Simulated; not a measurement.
Computed with an electronic-structure code on PBE0-D4/def2-TZVP structures; ΔE is electronic, products minus reactants. CCSD(T)/CBS is the MP2 limit (def2-TZVPP, def2-QZVPP) plus CCSD(T) − MP2 in def2-TZVPP, frozen cores. This one scheme is used for every species. DFT in def2-TZVPP. For Se outer-core shells are correlated without core-valence functions, which leaves a few kJ/mol of doubt a bond. Scalar relativity is left out up to krypton. Each species was taken in one conformer, which may not be the lowest.

Reaction (ligand exchange at the Si–C bond): `C[SiH2]C(=N)O` + H₂Se → `N=C(O)[SiH2][SeH]` + CH₄

`C[SiH2]C(=N)O`:

Z-matrix (Å, degrees):
```
C
Si 1 1.864
H 1 1.092 2 110.0
H 1 1.092 2 110.9 3 -119.9
H 1 1.092 2 110.9 3 119.7
C 2 1.903 1 110.8 3 -59.3
H 2 1.487 1 112.1 3 -176.8
H 2 1.487 1 111.1 3 61.0
O 6 1.349 2 112.8 1 52.9
N 6 1.266 2 128.1 1 -127.0
H 9 0.970 6 106.5 2 179.7
H 10 1.015 6 111.5 2 0.1
```

H₂Se:

Cartesian coordinates in Å:
```
Se 0.114 0.674 0.024
H 0.103 -0.328 -1.047
H -0.217 -0.347 1.024
```

`N=C(O)[SiH2][SeH]`:

```xyz
10

N     0.300   -1.523   -0.749
C     0.636   -0.398   -0.282
O     1.661    0.388   -0.680
Si   -0.424    0.350    1.104
Se   -1.884    1.862    0.237
H     0.895   -1.841   -1.519
H     2.120   -0.024   -1.425
H    -1.120   -0.764    1.781
H     0.424    1.127    2.039
H    -2.608    0.822   -0.506
```

CH₄:

Cartesian coordinates in Å:
```
C 0.000 0.000 0.000
H -0.694 0.605 -0.583
H -0.341 -0.049 1.034
H 0.992 0.450 -0.034
H 0.043 -1.006 -0.416
```

| species | PBE0 energy (Eh) |
| --- | --- |
| `C[SiH2]C(=N)O` | -499.62905 |
| H₂Se | -2402.46291 |
| `N=C(O)[SiH2][SeH]` | -2861.63565 |
| CH₄ | -40.47541 |

(1) Work out ΔE.

Largest T1 diagnostic among the species: 0.013.

Answers

(1) ΔE = (-2861.63565) + (-40.47541) − (-499.62905) − (-2402.46291) = -0.01910 Eh = -50.1 kJ/mol. CCSD(T)/CBS gives -51.2 kJ/mol.

The D4 term adds −3.1 kJ/mol with B3LYP and −1.7 kJ/mol with PBE0; it sums over pairs of atoms, weighted by their polarisabilities, and B3LYP, whose exchange is more repulsive, gets the larger term.

B3LYP here is the variant with VWN-RPA as its local correlation; programs differ in this.

Wall-clock times of runs on species here (3 to 12 atoms): PBE0-D4/def2-TZVPP single point (4 runs), 0.25 to 4.3 s each on 2 to 4 threads; PBE0-D4/def2-TZVP vibrational analysis (3 runs), 1.7 s to 2.5 min each on 2 to 4 threads; CCSD(T)/def2-QZVPP single point (2 runs), 4.8 to 7.5 s each on 2 threads; PBE0-D4/def2-TZVP relaxation (4 runs), 0.85 to 83 s each on 2 to 4 threads; MP2/def2-QZVPP single point (2 runs), 27 to 34 s each on 4 threads; CCSD(T)/def2-TZVPP single point (4 runs), 0.55 s to 4.8 min each on 2 to 4 threads. They ran on various AMD EPYC and Arm Neoverse processors (where recorded). Some hosts were shared, and the program was a development build.
